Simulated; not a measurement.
`O[SiH](Cl)C1=CC1` → `C1=CC1` + `O[Si]Cl` at 298.15 K and 1 bar (silylene formation by 1,1-elimination).

Computed with an electronic-structure code on PBE0-D4/def2-TZVP structures; ΔE is electronic, products minus reactants. CCSD(T)/CBS is the MP2 limit (def2-TZVPP, def2-QZVPP) plus CCSD(T) − MP2 in def2-TZVPP, frozen cores. This one scheme is used for every species. One conformer a species, not always the lowest.

```
           species  CCSD(T)/CBS energy (Eh)  H − E (kJ/mol)  S (J/(mol·K))
`O[SiH](Cl)C1=CC1`               -941.22079           214.1          370.5
          `C1=CC1`               -116.45901           159.0          242.5
         `O[Si]Cl`               -824.69782            53.3          279.3
```

H − E and S are ideal-gas, rigid-rotor, harmonic terms from PBE0-D4/def2-TZVP, for one conformer and one mirror image of each species. 1 Eh = 2625.50 kJ/mol, R = 8.31446 J/(mol·K).

By hand: ΔE, ΔH, ΔS and ΔG.

ΔE = (-116.45901) + (-824.69782) − (-941.22079) = 0.06396 Eh = 167.9 kJ/mol. Δ(H − E) = 159.0 + 53.3 − 214.1 = -1.8, so ΔH = 166.1 kJ/mol. ΔS = 242.5 + 279.3 − 370.5 = 151.3 J/(mol·K). ΔG = 166.1 − 298.15 × (151.3)/1000 = 121.0 kJ/mol.

By hand: the equilibrium constant, and the temperature at which ΔG would vanish if ΔH and ΔS stayed fixed.

log₁₀ K = −ΔG/(RT ln 10) = -21.2. ΔG = 0 at ΔH/ΔS = 1098 K.

The number of gas molecules changes by +1, which sets the sign of ΔS. A doubt of 5 kJ/mol in ΔE shifts log₁₀ K by 0.9 here. Other conformers and mirror images would add mixing entropy, several J/(mol·K) or more a flexible species. Modes under 60 cm⁻¹, often nearly free rotors, make the harmonic entropy too high. These are equilibria of isolated gas molecules and say nothing of rates. Largest T1 diagnostic: 0.014 (customary marks: 0.02 for closed shells, 0.045 for open ones).

Wall times of runs on species here (4 to 11 atoms): PBE0-D4/def2-TZVPP single point (3 runs), 0.3 to 4.9 s each on 2 to 4 threads; CCSD(T)/def2-TZVPP single point (3 runs), 1.8 s to 5.7 min each on 2 to 4 threads; PBE0-D4/def2-TZVP relaxation (3 runs), 1.4 to 57 s each on 2 to 4 threads; PBE0-D4/def2-TZVP vibrational analysis (3 runs), 9.5 s to 4.4 min each on 2 to 4 threads; CCSD(T)/def2-QZVPP single point, 39 s on 2 threads; MP2/def2-QZVPP single point, 46 s on 4 threads. They ran on AMD EPYC 9R45 or Arm Neoverse V1 (where recorded). Some hosts were shared, and the program was a development build.
